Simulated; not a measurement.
All-electron atom: Ts I in [Rn] 5f14 6d10 7s2 7p5 (a chosen configuration; the ground configuration is not known).

All-electron calculation, scalar-relativistic Kohn-Sham, r2SCAN, spin-polarised, spherical densities, finite nucleus; open shells are filled with parallel spins first (spin-orbit coupling, left out, can overturn this in heavy ions); meta-GGA in the generalised Kohn-Sham scheme; Fermi nuclear charge, rms radius 6.13 fm (estimated from 0.836 A^(1/3) + 0.57 fm). Program: a radial shooting solver on a logarithmic mesh with Libxc functionals.

Energy parts (eV):
part                       energy
total                 -1439365.85
kinetic                1989575.85
electron-nucleus      -3911227.66
Hartree                 502481.53
exchange-correlation    -20195.58

Orbitals (lengths in bohr, moments of r in powers of bohr; r(max) is where P^2 peaks; r(90%) holds 90 % of the orbital's charge):
orbital  occ.  eigenvalue (eV)      <r^4>  r(90%)    r(max)      <r^2>
1s up       1        -217488.6  4.633e-08  0.0173  0.004615  0.0001192
1s down     1        -217488.6  4.633e-08  0.0173  0.004615  0.0001192
2s up       1        -45368.69  5.444e-06  0.0601   0.03126   0.001722
2s down     1        -45368.69  5.444e-06  0.0601   0.03126   0.001722
2p up       3        -32884.56  7.371e-06  0.0647   0.02995   0.001900
2p down     3        -32884.56  7.371e-06  0.0647   0.02995   0.001900
3s up       1        -12326.14  0.0001964   0.147   0.09146    0.01133
3s down     1        -12326.14  0.0001964   0.147   0.09146    0.01133
3p up       3        -9011.519  0.0003176   0.166    0.1017    0.01422
3p down     3        -9011.513  0.0003176   0.166    0.1017    0.01422
3d up       5        -7184.339  0.0002618   0.159   0.08485    0.01229
3d down     5        -7184.333  0.0002618   0.159   0.08485    0.01229
4s up       1        -3623.416   0.003641   0.302    0.2033    0.05055
4s down     1        -3623.405   0.003641   0.302    0.2033    0.05055
4p up       3        -2552.006   0.006311   0.347    0.2316    0.06614
4p down     3        -2551.996   0.006311   0.347    0.2316    0.06614
4d up       5        -1855.738   0.007739   0.367    0.2349    0.07165
4d down     5        -1855.727   0.007739   0.367    0.2349    0.07165
4f up       7        -1235.103   0.006850   0.358    0.1975    0.06411
4f down     7        -1235.091   0.006850   0.358    0.1975    0.06411
5s up       1        -993.4931    0.05142   0.583    0.4040     0.1930
5s down     1        -993.4618    0.05142   0.583    0.4040     0.1930
5p up       3        -635.3189    0.09778   0.686    0.4686     0.2645
5p down     3        -635.2956    0.09777   0.686    0.4686     0.2645
5d up       5        -376.4745     0.1622   0.780    0.5134     0.3346
5d down     5        -376.4484     0.1621   0.780    0.5134     0.3346
6s up       1        -208.6749     0.7929    1.15    0.7852     0.7563
6s down     1        -208.6055     0.7936    1.16    0.7851     0.7565
5f up       7        -142.2105     0.3255   0.931    0.5549     0.4509
5f down     7        -142.1745     0.3255   0.931    0.5548     0.4508
6p up       3        -105.2713      1.970    1.45    0.9548      1.177
6p down     3        -105.2447      1.967    1.45    0.9550      1.177
6d up       5         -32.0878      6.784    1.98     1.179      2.079
6d down     5         -31.9913      6.623    1.97     1.178      2.061
7s up       1         -25.5586      23.67    2.71     1.683      3.995
7s down     1         -25.0495      22.92    2.68     1.674      3.933
7p up       3          -6.7375      132.1    4.18     2.371      9.080
7p down     2          -5.9612      143.3    4.26     2.371      9.350

The highest occupied level is 7p down at -5.961 eV. Summed over all electrons, <r^2> = 97.13 bohr^2, which gives a Langevin (diamagnetic) susceptibility term of -76.9 x 10^-6 cm^3/mol. The density falls to 0.001 e/bohr^3 at r = 4.84 bohr. Spin moment in Bohr magnetons: 1. The electron density at the nucleus is 6.515e+07 e/bohr^3 (large components only). The spin density at the nucleus is -120.6 e/bohr^3 (1s -3.8, 2s 2.5, 3s 2.1, 4s 1.1, 5s 1.6, 6s 3.1, 7s -127.2).

Run time: the calculation behind this took 0.36 s (wall time) on one thread (processor not recorded).
